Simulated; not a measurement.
Results of a calculation; reference values are marked as such.
N2+, 5 electrons, occupied as [He] 2s2 2p1 (the NIST ground configuration).

Level of theory: scalar-relativistic Kohn-Sham, SCAN, spin-polarised, spherical densities, finite nucleus; open shells are filled with parallel spins first; meta-GGA in the generalised Kohn-Sham scheme; Fermi nuclear charge, rms radius 2.5582 fm (a radial shooting solver on a logarithmic mesh with Libxc functionals).

Energy parts (eV):
| part | energy |
|---|---|
| total | -1440.486 |
| kinetic | 1439.050 |
| electron-nucleus | -3222.088 |
| Hartree | 499.378 |
| exchange-correlation | -156.826 |

Orbitals (lengths in bohr, moments of r in powers of bohr):
| orbital | occ. | eigenvalue (eV) | <r> | <1/r> |
|---|---|---|---|---|
| 1s up | 1 | -429.0072 | 0.2291 | 6.650 |
| 1s down | 1 | -427.9772 | 0.2284 | 6.664 |
| 2s up | 1 | -51.4093 | 1.162 | 1.244 |
| 2s down | 1 | -48.1577 | 1.185 | 1.213 |
| 2p up | 1 | -38.6093 | 1.129 | 1.146 |

The highest occupied level is 2p up at -38.609 eV. Summed over all electrons, <r^2> = 4.968 bohr^2, which gives a Langevin (diamagnetic) susceptibility term of -3.93 x 10^-6 cm^3/mol. The electron density at the nucleus is 214.3 e/bohr^3 (large components only). The density falls to 0.001 e/bohr^3 at r = 2.67 bohr. Spin moment in Bohr magnetons: 1. The spin density at the nucleus is 0.0275 e/bohr^3 (1s -0.3789, 2s 0.4065). For comparison, the ionisation energy in NIST's Atomic Spectra Database is 47.445 eV (semi-empirical). In exact Kohn-Sham theory the highest level is minus the ionisation energy, but local and semilocal functionals leave it too shallow, through self-interaction and a potential that decays too fast; potentials with the right tail come closer.

Empty levels of this run are not shown, since the potential may be unsettled where no density lies.

The calculation behind this needed 0.98 s of wall time on one thread (processor not recorded).
